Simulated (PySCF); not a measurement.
## Polarisability of [Nb(PH3)(CO)5]-

[Nb(PH3)(CO)5]-, C₅H₃NbO₅P (charge -1 and singlet state).
Cartesian coordinates in Å at the PBE0-D3(BJ)/def2-SVP level; atoms count from 1:
```
atom  x, y, z in Å
Nb1    0.0037   -0.0049   -0.4725
P2    -0.0034   -0.0004    2.0724
H3     1.1363   -0.3905    2.8481
H4    -0.9159   -0.8016    2.8330
H5    -0.2461    1.1825    2.8442
C6     0.0095   -0.0136   -2.5457
O7     0.0131   -0.0167   -3.7069
C8     2.1154   -0.0025   -0.4792
O9     3.2742   -0.0002   -0.4861
C10   -2.1067   -0.0040   -0.4794
O11   -3.2659   -0.0012   -0.4936
C12   -0.0061    2.1053   -0.4864
O13   -0.0145    3.2642   -0.4896
C14   -0.0071   -2.1167   -0.4573
O15   -0.0192   -3.2758   -0.4569
```

Level: PBE0/def2-SVPD (PySCF), static field, nuclei fixed, core orbitals frozen in the response. The polarisability tensor in these axes (au):

```
x   183.71   0.07  -0.29
y     0.07 183.71  -0.37
z    -0.29  -0.37 192.54
```

Problem. Diagonalise the tensor; give its mean and Δα, where Δα² is half the sum of the squared differences of the eigenvalues.

Solution. Principal values 183.65, 183.75 and 192.57 au; mean 186.66 au = 27.66 Å³ = 30.78 × 10⁻⁴⁰ C²·m²/J; Δα = 8.87 au (5 % of the mean).

Problem. Form Σ f/ω² (atomic units) for the 10 lowest TDDFT singlets, given as eV and f, and set it beside the mean polarisability, which is this sum over all singlets: 2.60, 0.0001; 2.66, 0.0027; 2.66, 0.0026; 2.78, 0.0000; 2.90, 0.0000; 2.97, 0.0001; 3.09, 0.0150; 3.19, 0.0035; 3.20, 0.0050; 3.32, 0.0000.

Solution. They add up to 2.36 au, 1.3 % of the 186.66 au; the largest single term is 1.16 au, from the state at 3.09 eV. Terms in order: 0.01, 0.28, 0.27, 0.00, 0.00, 0.01, 1.16, 0.26, 0.36, 0.00 au. Higher excitations give the rest. The strengths listed sum to 0.029.

Problem. What depolarisation ratio follows for Rayleigh scattering of linearly polarised light, taking the static tensor?

Solution. ρ = 3Δα²/(45ᾱ² + 4Δα²) = 236.0/(1567812 + 314.7) = 0.00015.

Geometry: PBE0-D3(BJ)/def2-SVP; no solvent, vibrations or thermal averaging. Atoms past krypton carry effective core potentials; spin–orbit coupling is left out.

These values come from a run that also computed excited states. On Arm Neoverse V1, one thread, shared host with 32 logical CPUs at a one-minute load of 8.3, this took 2.2 min wall (with the writing of density and orbital grids) and 1.5 GiB of memory at its peak.
